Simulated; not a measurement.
Input:

Input:
```yaml
crystal:
  periodic: [false, false, false]
  atoms:
    - {symbol: C, position_ang: [-0.00000000, -0.00000000, -1.28727137]}
    - {symbol: C, position_ang: [0.00000000, 0.00000000, 0.00000000]}
    - {symbol: C, position_ang: [0.00000000, 0.00000000, 1.28727137]}
basis:
  gaussian:
    orbitals: def2-TZVPD
hamiltonian:
  xc: {name: wB97X-V}
total_charge: -1
magnetization: {spin_polarized: true, initial_magnetization: 1}
```

Question: Predict the final energy.

Answer: -114.11924 Eh (wB97X-V/def2-TZVPD). The basis has 111 functions.
